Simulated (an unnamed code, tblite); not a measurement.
Spin states of [Cu(SeMe)2]- (C₂H₆CuSe₂⁻), each relaxed with B3LYP-D4/def2-SVPD in the unnamed code. Electronic energies in the gas phase.

The xTB rows come from tblite. Correlated methods freeze 29 core orbitals; core or outer-core shells of Se are correlated, in sets that lack core-valence functions.

Singlet geometry (C2 within 0.1 Å):

```xyz
11

Cu    0.9371    0.6334    0.1709
Se    0.1519    2.1802   -1.3644
C    -0.3989    0.9311   -2.8154
H     0.4737    0.4068   -3.2263
H    -0.8785    1.5099   -3.6174
H    -1.1125    0.1883   -2.4359
Se    1.6945   -0.9329    1.7009
C     0.0178   -1.1887    2.7458
H    -0.2617   -0.2609    3.2620
H     0.1834   -1.9775    3.4931
H    -0.8067   -1.4896    2.0866
```

Triplet geometry:

```tsv
atom	x (Å)	y (Å)	z (Å)
Cu1	-0.434	-1.389	-1.138
Se2	0.395	-2.554	0.809
C3	0.484	-1.254	2.302
H4	1.261	-0.504	2.099
H5	0.736	-1.798	3.223
H6	-0.483	-0.749	2.426
Se7	-0.006	0.867	-0.362
C8	-0.433	1.729	-2.094
H9	-0.222	1.020	-2.909
H10	0.196	2.622	-2.219
H11	-1.493	2.011	-2.136
```

Only these spin states were relaxed.

Second-order perturbation terms are unreliable where d shells bring near-degenerate states, and here MP2/def2-TZVPD lies more than 0.4 eV from the median of the functionals without such a term.

| level | triplet − singlet (kJ/mol) | lowest of these | remarks |
| --- | --- | --- | --- |
| HF/def2-TZVPD | 118.6 | singlet | – |
| PBE-D4/def2-TZVPD | 232.6 | singlet | HOMO above zero (triplet) |
| PBE0-D4/def2-TZVPD | 250.1 | singlet | HOMO above zero (triplet) |
| MP2/def2-TZVPD | 422.5 | singlet | – |

Problem. Estimate the rows for GFN1-xTB, GFN2-xTB, r2SCAN-D4/def2-TZVPD, r2SCANh-D4/def2-TZVPD.

Solution. 
| level | triplet − singlet (kJ/mol) | lowest of these | remarks |
| --- | --- | --- | --- |
| GFN1-xTB | 365.6 | singlet | – |
| GFN2-xTB | 422.8 | singlet | – |
| r2SCAN-D4/def2-TZVPD | 229.1 | singlet | HOMO above zero (triplet) |
| r2SCANh-D4/def2-TZVPD | 235.1 | singlet | HOMO above zero (triplet) |

The xTB methods have no spin-polarisation term.

Problem. How do the metal–ligand distances follow the spin state?

Solution. 
| state | donor atoms | mean metal–ligand distance (Å) | range (Å) | Mulliken spin on the metal (PBE0) |
| --- | --- | --- | --- | --- |
| singlet | 2 | 2.317 | 2.32–2.32 | 0 |
| triplet | 2 | 2.420 | 2.42–2.42 | 1.34 |

⟨S²⟩ at PBE0-D4/def2-TZVPD: singlet 0.00 (pure 0.00), triplet 2.01 (pure 2.00).

Cost: timed runs behind this (inputs of 11 atoms), on Arm Neoverse N1: PBE-D4/def2-TZVPD single point in the unnamed code (2 runs), 9 to 20 s each on 4 threads; r2SCAN-D4/def2-TZVPD single point in the unnamed code (2 runs), 18 to 47 s each on 4 threads; PBE0-D4/def2-TZVPD single point in the unnamed code (2 runs), 27 to 45 s each on 4 threads; r2SCANh-D4/def2-TZVPD single point in the unnamed code (2 runs), 25 to 55 s each on 4 threads; B3LYP-D4/def2-SVPD relaxation in the unnamed code (2 runs), 3.7 to 11 min each on 4 threads. The times give a sense of scale, and aren't a controlled comparison. The hosts were shared, so the times are rough. The unnamed code was a development build.
